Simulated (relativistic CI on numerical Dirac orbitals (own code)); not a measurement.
## No XLVI: computed level list

Method of calculation: Dirac-Coulomb-Breit CI, separate exchange-only KLI orbitals for each configuration, model QED (radiative potential, 1s self-energy scaled to tabulated hydrogen-like ionisation energies), unscaled Slater integrals (own radial code, finite nucleus).

Configurations in the expansion (outside the closed core [Ar] 3d10): 4s2 4p6 4d10 4f11, 4s2 4p6 4d9 4f12, 4s2 4p6 4d10 4f10 5s, 4s2 4p6 4d8 4f13, 4s2 4p6 4d10 4f9 5s2, 4s2 4p6 4d10 4f10 5p, 4s2 4p5 4d10 4f12, 4s2 4p6 4d10 4f10 5d, 4s2 4p4 4d10 4f13, 4s 4p6 4d10 4f12, 4s2 4p5 4d9 4f13, 4p6 4d10 4f13, 4s 4p6 4d9 4f13, 4s 4p5 4d10 4f13, 4s 4p6 4d10 4f11 5s, 4p6 4d10 4f12 5s. Levels of other configurations are missing.

The lowest level is 4s2 4p6 4d10 4f11 4I°_15/2, with 78 % of that term; Hund's rules for 4s2 4p6 4d10 4f11 give 4I° with J = 15/2, in agreement.

```
No.      Configuration  Term     J   E (Ry)    %  Landé g      jj configuration (%)
  1  4s2 4p6 4d10 4f11   4I°  15/2   0.0000   78    1.162              4f7/2^5 (96)
  2  4s2 4p6 4d10 4f11   2G°   9/2   0.3748   46    1.141              4f7/2^5 (99)
  3  4s2 4p6 4d10 4f11   2H°  11/2   0.5299   51    1.133              4f7/2^5 (96)
  4  4s2 4p6 4d10 4f11   2P°   3/2   0.6131   39    1.179              4f7/2^5 (99)
  5  4s2 4p6 4d10 4f11   2D°   5/2   1.0832   59    1.151              4f7/2^5 (95)
  6  4s2 4p6 4d10 4f11   2F°   7/2   1.3373   47    1.147              4f7/2^5 (93)
  7  4s2 4p6 4d10 4f11   4I°  13/2   1.5418   93    1.089      4f5/2^5 4f7/2^6 (98)
  8  4s2 4p6 4d10 4f11   2H°   9/2   1.8956   39    1.031      4f5/2^5 4f7/2^6 (99)
  9  4s2 4p6 4d10 4f11   4G°  11/2   1.9969   42    1.124      4f5/2^5 4f7/2^6 (95)
 10  4s2 4p6 4d10 4f11   4F°   7/2   2.0302   62    1.104      4f5/2^5 4f7/2^6 (99)
 11  4s2 4p6 4d10 4f11   4S°   3/2   2.0878   49    1.315      4f5/2^5 4f7/2^6 (99)
 12  4s2 4p6 4d10 4f11   2K°  15/2   2.1068   58    1.059      4f5/2^5 4f7/2^6 (94)
 13  4s2 4p6 4d10 4f11   4G°   9/2   2.2641   70    1.158      4f5/2^5 4f7/2^6 (98)
 14  4s2 4p6 4d10 4f11   2D°   5/2   2.3299   51    1.154      4f5/2^5 4f7/2^6 (96)
 15  4s2 4p6 4d10 4f11   2P°   1/2   2.4326   79    0.517      4f5/2^5 4f7/2^6 (99)
 16  4s2 4p6 4d10 4f11   2I°  13/2   2.5006   66    1.022      4f5/2^5 4f7/2^6 (98)
 17  4s2 4p6 4d10 4f11   2I°  11/2   2.5734   47    1.022      4f5/2^5 4f7/2^6 (98)
 18  4s2 4p6 4d10 4f11   4D°   3/2   2.6362   41    0.983      4f5/2^5 4f7/2^6 (96)
 19  4s2 4p6 4d10 4f11   2L°  17/2   2.6475  100    1.051     4f5/2^5 4f7/2^6 (100)
 20  4s2 4p6 4d10 4f11   4D°   7/2   2.6767   66    1.289      4f5/2^5 4f7/2^6 (94)
 21  4s2 4p6 4d10 4f11   4G°   5/2   2.6809   35    0.883      4f5/2^5 4f7/2^6 (98)
 22  4s2 4p6 4d10 4f11   2H°   9/2   3.0393   63    0.969      4f5/2^5 4f7/2^6 (93)
 23  4s2 4p6 4d10 4f11   4I°  11/2   3.2923   66    1.009      4f5/2^4 4f7/2^7 (97)
 24  4s2 4p6 4d10 4f11   2G°   7/2   3.4306   79    0.943      4f5/2^5 4f7/2^6 (82)
 25  4s2 4p6 4d10 4f11   4I°   9/2   3.5262   41    0.972      4f5/2^4 4f7/2^7 (95)
 26  4s2 4p6 4d10 4f11   4F°   5/2   3.8165   48    1.028      4f5/2^4 4f7/2^7 (98)
 27  4s2 4p6 4d10 4f11   4F°   3/2   3.8455   31    1.130      4f5/2^4 4f7/2^7 (97)
 28  4s2 4p6 4d10 4f11   2G°   7/2   3.8950   52    0.952      4f5/2^4 4f7/2^7 (87)
 29  4s2 4p6 4d10 4f11   2K°  13/2   3.9077   60    0.985      4f5/2^4 4f7/2^7 (97)
 30  4s2 4p6 4d10 4f11   2F°   5/2   4.1731   61    0.869      4f5/2^5 4f7/2^6 (61)
 31  4s2 4p6 4d10 4f11   2L°  15/2   4.1809   77    0.964      4f5/2^4 4f7/2^7 (98)
 32  4s2 4p6 4d10 4f11   2D°   3/2   4.2361   40    0.999      4f5/2^4 4f7/2^7 (96)
 33  4s2 4p6 4d10 4f11   2F°   7/2   4.2589   50    1.112      4f5/2^4 4f7/2^7 (95)
 34  4s2 4p6 4d10 4f11   4D°   1/2   4.2984   79    0.130      4f5/2^4 4f7/2^7 (99)
 35  4s2 4p6 4d10 4f11   2D°   5/2   4.3290   32    1.070      4f5/2^4 4f7/2^7 (65)
 36  4s2 4p6 4d10 4f11   2H°  11/2   4.3522   49    1.017      4f5/2^4 4f7/2^7 (99)
 37  4s2 4p6 4d10 4f11   2G°   9/2   4.7746   65    1.035      4f5/2^4 4f7/2^7 (83)
 38  4s2 4p6 4d10 4f11   2H°   9/2   5.2078   46    0.913      4f5/2^3 4f7/2^8 (87)
 39  4s2 4p6 4d10 4f11   2D°   3/2   5.7858   55    0.882      4f5/2^3 4f7/2^8 (97)
 40  4s2 4p6 4d10 4f11   2F°   7/2   5.8284   82    1.116      4f5/2^4 4f7/2^7 (96)
 41  4s2 4p6 4d10 4f11   2F°   5/2   6.2708   61    0.876      4f5/2^3 4f7/2^8 (96)
 42        4f10(5I) 5s    6I  17/2  25.6074   56    1.224           4f7/2^4 5s (95)
 43        4f10(5I) 5s    4I  15/2  25.8197   40    1.121           4f7/2^4 5s (96)
 44        4f10(3G) 5s    4G  11/2  26.1912   48    1.251           4f7/2^4 5s (96)
 45        4f10(1D) 5s    2D   5/2  26.3157   26    1.361           4f7/2^4 5s (98)
 46        4f10(3G) 5s    2G   9/2  26.3254   31    1.084           4f7/2^4 5s (97)
 47        4f10(1D) 5s    2D   3/2  26.3797   35    0.992           4f7/2^4 5s (99)
 48        4f10(3H) 5s    4H  13/2  26.5250   47    1.233           4f7/2^4 5s (89)
 49        4f10(3H) 5s    2H  11/2  26.6795   31    1.093           4f7/2^4 5s (89)
 50        4f10(3F) 5s    4F   9/2  26.6898   52    1.288           4f7/2^4 5s (91)
 51        4f10(3F) 5s    4F   9/2  26.7766   37    1.231           4f7/2^4 5s (94)
 52        4f10(3F) 5s    2F   7/2  26.8073   30    1.067           4f7/2^4 5s (92)
 53        4f10(3F) 5s    2F   7/2  26.8608   27    1.028           4f7/2^4 5s (93)
 54        4f10(5I) 5s    6I  15/2  27.1900   66    1.188   4f5/2^5 4f7/2^5 5s (95)
 55        4f10(1D) 5s    2D   5/2  27.1946   29    1.373           4f7/2^4 5s (84)
 56        4f10(1D) 5s    2D   3/2  27.2565   35    0.958           4f7/2^4 5s (86)
 57        4f10(5I) 5s    4I  13/2  27.3202   40    1.081   4f5/2^5 4f7/2^5 5s (96)
 58        4f10(5I) 5s    6I  17/2  27.4875   35    1.146   4f5/2^5 4f7/2^5 5s (92)
 59        4f10(5I) 5s    4I  15/2  27.6182   35    1.041   4f5/2^5 4f7/2^5 5s (96)
 60        4f10(5F) 5s    6F  11/2  27.6946   43    1.237   4f5/2^5 4f7/2^5 5s (93)
 61        4f10(5G) 5s    6G  13/2  27.7493   41    1.248   4f5/2^5 4f7/2^5 5s (93)
 62        4f10(5F) 5s    6F   9/2  27.7706   28    1.154   4f5/2^5 4f7/2^5 5s (97)
 63        4f10(5F) 5s    6F   7/2  27.7747   30    1.104   4f5/2^5 4f7/2^5 5s (97)
 64        4f10(5F) 5s    4F   9/2  27.8106   28    1.055   4f5/2^5 4f7/2^5 5s (94)
 65        4f10(3L) 5s    4L  19/2  27.8153   79    1.131  4f5/2^5 4f7/2^5 5s (100)
 66        4f10(3D) 5s    4D   1/2  27.8502   53    0.072   4f5/2^5 4f7/2^5 5s (98)
 67        4f10(5S) 5s    6S   5/2  27.8556   30    1.425   4f5/2^5 4f7/2^5 5s (94)
 68        4f10(5F) 5s    4F   7/2  27.8894   35    1.174   4f5/2^5 4f7/2^5 5s (97)
 69        4f10(5G) 5s    6G  11/2  27.9176   33    1.161   4f5/2^5 4f7/2^5 5s (93)
 70        4f10(3D) 5s    2D   3/2  27.9417   27    1.059   4f5/2^5 4f7/2^5 5s (99)
```

Energies count from the lowest computed level; ° marks odd parity. Percentages are summed over parent terms; the parents shown are those of the largest component, closed shells are left out there. Filled j subshells are mostly left out of the jj labels.

The mean weight of the leading LS term, summed over parents, in these 70 levels is 50 %, and that of the leading jj configuration (from the same eigenvectors) 94 %, so jj coupling describes them better and the LS labels are nominal.

At this charge energies of transitions that change n are usually good to better than 1 %, and those within a shell (Δn = 0) to a few per cent.

LS names give the leading component of a level, which can be under half, so a name can repeat, a term be missing and a line seem to break the LS rules.

Run time: the run behind this took 3 s on one thread (processor not recorded).
